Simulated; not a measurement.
A set of 12 reactions (group exchange), with CCSD(T)/CBS values in kJ/mol:

```json
{"reaction": "`[BH2][GeH]1[CH2][O]1` + SiH₄ → `[SiH3][GeH]1[CH2][O]1` + BH₃", "ΔE": "-6.8"}
{"reaction": "`F[SiH2]O[SiH2][SiH3]` + `OBS` → `OB(S)[SiH2][SiH3]` + `O[SiH2]F`", "ΔE": "107.1"}
{"reaction": "`FC[S][AlH2]` + `CBNC` → `CN[BH][AlH2]` + `CSCF`", "ΔE": "201.7"}
{"reaction": "`OB(O)[Se]C(F)(F)F` + `CC` → `CC[Se]B(O)O` + `FC(F)F`", "ΔE": "-24.1"}
{"reaction": "`[CH3][Ge@H]1[O][C@@H]1F` + `[Cl][GeH2][I]` → `[CH3][GeH]([Cl])[I]` + `F[CH]1[O][GeH2]1`", "ΔE": "-8.0"}
{"reaction": "`[NH2][Al]([NH2])[NH2]` + `CO[SiH2][SiH3]` → `[NH2][Al]([NH2])[SiH2][SiH3]` + `CON`", "ΔE": "361.9"}
{"reaction": "`[GeH3][CH2][TeH]` + `C=NCF` → `F[CH2][GeH3]` + `C=NC[TeH]`", "ΔE": "47.8"}
{"reaction": "`[NH2][SnH]([OH])[CH]=O` + `CCS` → `[NH2][SnH]([OH])[SH]` + `CCC=O`", "ΔE": "-134.0"}
{"reaction": "`[OH][Ge]([OH])([SiH3])[GeH3]` + `Cl[SiH]1C=C1` → `[SiH3][Si]1(Cl)C=C1` + `[OH][GeH]([OH])[GeH3]`", "ΔE": "8.3"}
{"reaction": "`O[SiH](Cl)[GeH3]` + `C[SiH](O)O` → `O[SiH](O)C[SiH](O)Cl` + GeH₄", "ΔE": "-30.9"}
{"reaction": "`CC(C)C(C)C(C)C` + `[MgH][Cl]` → `C[CH](C)[Mg][Cl]` + `CCC(C)C`", "ΔE": "-7.7"}
{"reaction": "`CC/C=C/[SiH3]` + `F[SiH]1BC1` → `F[SiH]1CB1[SiH3]` + `C=CCC`", "ΔE": "-15.9"}
```

Isolated molecules relaxed with PBE0-D4/def2-TZVP; ΔE leaves out vibrations. CCSD(T)/CBS is the MP2 limit (def2-TZVPP, def2-QZVPP) plus CCSD(T) − MP2 in def2-TZVPP, frozen cores. This one scheme is used for every species. DFT in def2-TZVPP. B3LYP here is the variant with VWN-RPA as its local correlation; programs differ in this. def2 core potentials past Kr. For Ge, I, Mg, Se, Sn, Te outer-core shells are correlated without core-valence functions, which leaves a few kJ/mol of doubt a bond. Scalar relativity is left out up to krypton. One conformer a species, not always the lowest. Close contacts that the SMILES don't draw, and that count in the energies: Al···F 2.00 Å in `FC[S][AlH2]`.

Problem. Give the mean, mean absolute and largest difference (level minus CCSD(T)/CBS, kJ/mol) for: PBE-D4, r2SCAN-D4, ωB97X-V, ωB97M-V, B2PLYP, r2SCAN, PBE0, B3LYP, HF/def2-TZVPP, MP2/def2-TZVPP, MP2/def2-QZVPP, SCS-MP2/def2-QZVPP, HF/CBS(def2), CCSD/CBS(def2). (Best estimate.)

Solution. The calculation gave: 
| level | mean | mean absolute | largest |
| --- | --- | --- | --- |
| PBE-D4 | -7.0 | 13.0 | -48.9 |
| r2SCAN-D4 | -0.7 | 4.6 | -15.0 |
| ωB97X-V | -0.6 | 4.5 | -16.6 |
| ωB97M-V | 1.1 | 3.7 | 11.1 |
| B2PLYP | 0.2 | 3.2 | -12.1 |
| r2SCAN | -0.8 | 5.2 | -14.7 |
| PBE0 | -5.1 | 8.8 | -31.0 |
| B3LYP | -1.1 | 7.6 | -23.5 |
| HF/def2-TZVPP | 3.8 | 11.3 | 31.4 |
| MP2/def2-TZVPP | 1.0 | 4.1 | 14.3 |
| MP2/def2-QZVPP | 1.6 | 4.7 | 20.8 |
| SCS-MP2/def2-QZVPP | 1.9 | 4.0 | 16.6 |
| HF/CBS(def2) | 4.6 | 12.2 | 34.8 |
| CCSD/CBS(def2) | 0.9 | 2.5 | 6.9 |

The largest T1 diagnostic in the set is 0.018, for `[BH2][GeH]1[CH2][O]1` (customary mark 0.02).

CCSD(T)/CBS is a level of theory with its own doubt, and the functionals carry their triple-zeta basis error, so these figures describe this set and don't rank the functionals.

Wall times of runs on species here (3 to 26 atoms): PBE-D4/def2-TZVPP single point (48 runs), 0.4 to 20 s each on 2 to 6 threads, plus one NVIDIA H100 GPU for 6 of the runs; r2SCAN-D4/def2-TZVPP single point (48 runs), 0.9 to 22 s each on 2 to 6 threads, plus one NVIDIA H100 GPU for 6 of the runs; wB97X-V/def2-TZVPP single point (48 runs), 1.2 to 19 s each on 2 to 6 threads, plus one NVIDIA H100 GPU for 6 of the runs; CCSD(T)/def2-QZVPP single point (8 runs), 4.6 s to 4.8 min each on 2 to 4 threads, plus one NVIDIA H100 GPU for 2 of the runs; PBE0-D4/def2-TZVP relaxation (48 runs), 1.7 s to 2.1 min each on 2 to 6 threads, plus one NVIDIA H100 GPU for 7 of the runs; PBE0-D4/def2-TZVP vibrational analysis (33 runs), 3.5 s to 3.1 min each on 2 to 4 threads. They ran on various AMD EPYC, Arm Neoverse and Intel Xeon processors (where recorded). Some hosts and some GPUs were shared, and the program was a development build.
